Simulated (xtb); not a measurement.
xtb input (GFN1-xTB):

```bash
xtb mol.xyz --gfn 1 --sp --chrg 0 --uhf 1
```
mol.xyz:
```
16

C     -3.30949997    -0.61996611    -0.09568252
C     -1.96820462    -0.98462743     0.53392609
C     -0.77968900    -0.39839265    -0.22270060
C      0.57309986    -0.76601871     0.41796011
C      1.75032770    -0.20393273    -0.28294051
Cl     2.07899497     1.47966671    -0.16100393
H     -3.37410820    -0.98655032    -1.12290174
H     -3.44851066     0.46329708    -0.12268129
H     -4.14261336    -1.04901015     0.46392960
H     -1.86746573    -2.07404980     0.57819640
H     -1.94169726    -0.63400999     1.57069154
H     -0.86666203     0.69090843    -0.26097502
H     -0.79238774    -0.74802533    -1.25968833
H      0.67737045    -1.85552386     0.43403932
H      0.57031869    -0.42964677     1.46015058
H      2.24663767    -0.69409759    -1.10706952
```

Output:

```
           -------------------------------------------------
          |                Calculation Setup                |
           -------------------------------------------------

           -------------------------------------------------
          |                 G F N 1 - x T B                 |
           -------------------------------------------------

        Reference                      10.1021/acs.jctc.7b00118
      * Hamiltonian:
        H0-scaling (s, p, d)           1.850000    2.250000    2.000000
        zeta-weighting                 0.000000
      * Dispersion:
        s8                             2.400000
        a1                             0.630000
        a2                             5.000000
        s9                             0.000000
      * Repulsion:
        kExp                           1.500000
        rExp                           1.000000
      * Coulomb:
        alpha                          2.000000
        third order                    atomic
        anisotropic                    false
      * Halogen bond correction:
        rad-scale                      1.300000
        damping                        0.440000

          ...................................................
          :                      SETUP                      :
          :.................................................:
          :  # basis functions                  50          :
          :  # atomic orbitals                  49          :
          :  # shells                           33          :
          :  # electrons                        37          :
          :  # halogen bonds                     0          :
          :  max. iterations                   250          :
          :  Hamiltonian                  GFN1-xTB          :
          :  restarted?                      false          :
          :  GBSA solvation                  false          :
          :  PC potential                    false          :
          :  electronic temp.          300.0000000     K    :
          :  accuracy                    1.0000000          :
          :  -> integral cutoff          0.2500000E+02      :
          :  -> integral neglect         0.1000000E-07      :
          :  -> SCF convergence          0.1000000E-05 Eh   :
          :  -> wf. convergence          0.2000000E-04 e    :
          :  Broyden damping             0.4000000          :
          :  net charge                          0          :
          :  unpaired electrons                  1          :
          ...................................................

 iter      E             dE          RMSdq      gap      omega  full diag
   1    -20.3510235 -0.203510E+02  0.773E+00    4.35       0.0  T
   2    -20.3749874 -0.239639E-01  0.473E+00    4.63       1.0  T
   3    -20.3756922 -0.704797E-03  0.440E-01    4.53       1.0  T
   4    -20.3765819 -0.889794E-03  0.564E-02    4.50       1.0  T
   5    -20.3765973 -0.153967E-04  0.116E-02    4.52       2.2  T
   6    -20.3765981 -0.799191E-06  0.214E-03    4.52      11.7  T
   7    -20.3765982 -0.335520E-07  0.643E-04    4.52      38.9  T
   8    -20.3765982 -0.248945E-08  0.186E-04    4.52     134.6  T
   9    -20.3765982 -0.175742E-09  0.167E-05    4.52    1492.8  T

   *** convergence criteria satisfied after 9 iterations ***

         #    Occupation            Energy/Eh            Energy/eV
      -------------------------------------------------------------
         1        2.0000           -0.9057132             -24.6457
       ...           ...                  ...                  ...
        13        2.0000           -0.4939135             -13.4401
        14        2.0000           -0.4876147             -13.2687
        15        2.0000           -0.4793082             -13.0426
        16        2.0000           -0.4765789             -12.9684
        17        2.0000           -0.4711906             -12.8217
        18        2.0000           -0.4502164             -12.2510
        19        1.0000           -0.3408069              -9.2738 (HOMO)
        20                         -0.1746542              -4.7526 (LUMO)
        21                         -0.1352516              -3.6804
        22                         -0.1190119              -3.2385
        23                         -0.1039168              -2.8277
        24                         -0.0990465              -2.6952
       ...                                ...                  ...
        49                          0.4663343              12.6896
      -------------------------------------------------------------
                  HL-Gap            0.1661527 Eh            4.5212 eV
             Fermi-level           -0.3266211 Eh           -8.8878 eV

 SCC (total)                   0 d,  0 h,  0 min,  0.014 sec
 SCC setup                      ...        0 min,  0.000 sec (  0.773%)
 Dispersion                     ...        0 min,  0.000 sec (  0.370%)
 classical contributions        ...        0 min,  0.000 sec (  0.233%)
 integral evaluation            ...        0 min,  0.004 sec ( 24.678%)
 iterations                     ...        0 min,  0.003 sec ( 22.959%)
 molecular gradient             ...        0 min,  0.007 sec ( 49.657%)
 printout                       ...        0 min,  0.000 sec (  1.114%)

         :::::::::::::::::::::::::::::::::::::::::::::::::::::
         ::                     SUMMARY                     ::
         :::::::::::::::::::::::::::::::::::::::::::::::::::::
         :: total energy             -20.156315036538 Eh    ::
         :: gradient norm              0.023738159847 Eh/a0 ::
         :: HOMO-LUMO gap              4.521244682754 eV    ::
         ::.................................................::
         :: SCC energy               -20.376598177045 Eh    ::
         :: -> electrostatic           0.001095841993 Eh    ::
         :: repulsion energy           0.226177628711 Eh    ::
         :: dispersion energy         -0.005894488204 Eh    ::
         :: halogen bond corr.         0.000000000000 Eh    ::
         :: add. restraining           0.000000000000 Eh    ::
         :: total charge               0.000000000000 e     ::
         :::::::::::::::::::::::::::::::::::::::::::::::::::::

           -------------------------------------------------
          |                Property Printout                |
           -------------------------------------------------

    * Orbital Energies and Occupations

         #    Occupation            Energy/Eh            Energy/eV
      -------------------------------------------------------------
         1        2.0000           -0.9057132             -24.6457
       ...           ...                  ...                  ...
         7        2.0000           -0.5746783             -15.6378
         8        2.0000           -0.5509326             -14.9916
         9        2.0000           -0.5435255             -14.7901
        10        2.0000           -0.5372318             -14.6188
        11        2.0000           -0.5170047             -14.0684
        12        2.0000           -0.5102157             -13.8837
        13        2.0000           -0.4939135             -13.4401
        14        2.0000           -0.4876147             -13.2687
        15        2.0000           -0.4793082             -13.0426
        16        2.0000           -0.4765789             -12.9684
        17        2.0000           -0.4711906             -12.8217
        18        2.0000           -0.4502164             -12.2510
        19        1.0000           -0.3408069              -9.2738 (HOMO)
        20                         -0.1746542              -4.7526 (LUMO)
        21                         -0.1352516              -3.6804
        22                         -0.1190119              -3.2385
        23                         -0.1039168              -2.8277
        24                         -0.0990465              -2.6952
        25                         -0.0913351              -2.4854
        26                         -0.0845676              -2.3012
        27                         -0.0636454              -1.7319
        28                         -0.0555586              -1.5118
        29                         -0.0473939              -1.2897
        30                         -0.0392206              -1.0672
       ...                                ...                  ...
        49                          0.4663343              12.6896
      -------------------------------------------------------------
                  HL-Gap            0.1661527 Eh            4.5212 eV
             Fermi-level           -0.3266211 Eh           -8.8878 eV

  Mulliken/CM5 charges         n(s)   n(p)   n(d)
     1C    -0.08353 -0.23445   1.007  3.077  0.000
     2C    -0.03877 -0.15131   1.027  3.012  0.000
     3C    -0.04152 -0.15161   1.035  3.006  0.000
     4C    -0.03963 -0.14497   1.029  3.011  0.000
     5C     0.00648 -0.05202   1.078  2.916  0.000
     6Cl   -0.08522 -0.09056   1.943  5.131  0.011
     7H     0.02819  0.07965   0.972  0.000  0.000
     8H     0.02894  0.08041   0.971  0.000  0.000
     9H     0.03080  0.08178   0.969  0.000  0.000
    10H     0.02253  0.07736   0.977  0.000  0.000
    11H     0.02367  0.07856   0.976  0.000  0.000
    12H     0.02740  0.08376   0.973  0.000  0.000
    13H     0.02409  0.07969   0.976  0.000  0.000
    14H     0.03176  0.08721   0.968  0.000  0.000
    15H     0.03396  0.09004   0.966  0.000  0.000
    16H     0.03087  0.08644   0.969  0.000  0.000

Wiberg/Mayer (AO) data.
largest (>0.10) Wiberg bond orders for each atom

 ---------------------------------------------------------------------------
     #   Z sym  total        # sym  WBO       # sym  WBO       # sym  WBO
 ---------------------------------------------------------------------------
     1   6 C    3.996 --     2 C    1.016     7 H    0.988     8 H    0.988
                             9 H    0.986
     2   6 C    3.997 --     1 C    1.016     3 C    1.006    10 H    0.980
                            11 H    0.980
     3   6 C    3.993 --     2 C    1.006    13 H    0.980    12 H    0.979
                             4 C    0.957
     4   6 C    3.996 --     5 C    1.074    14 H    0.969    15 H    0.965
                             3 C    0.957
     5   6 C    3.343 --     6 Cl   1.195     4 C    1.074    16 H    0.986
     6  17 Cl   1.265 --     5 C    1.195
     7   1 H    1.004 --     1 C    0.988
     8   1 H    1.004 --     1 C    0.988
     9   1 H    1.004 --     1 C    0.986
    10   1 H    1.006 --     2 C    0.980
    11   1 H    1.006 --     2 C    0.980
    12   1 H    1.011 --     3 C    0.979
    13   1 H    1.009 --     3 C    0.980
    14   1 H    1.010 --     4 C    0.969
    15   1 H    1.012 --     4 C    0.965
    16   1 H    1.010 --     5 C    0.986
 ---------------------------------------------------------------------------

Topologies differ in total number of bonds
Writing topology from bond orders to xtbtopo.mol

 dipole moment from electron density (au)
     X       Y       Z
  -0.3434  -0.4674  -0.0433  total (Debye):    1.478

           -------------------------------------------------
          | TOTAL ENERGY              -20.156315036538 Eh   |
          | GRADIENT NORM               0.023738159847 Eh/α |
          | HOMO-LUMO GAP               4.521244682754 eV   |
           -------------------------------------------------

------------------------------------------------------------------------
------------------------------------------------------------------------
 total:
 SCF:
Note: The following floating-point exceptions are signalling: IEEE_DENORMAL
normal termination of xtb
```
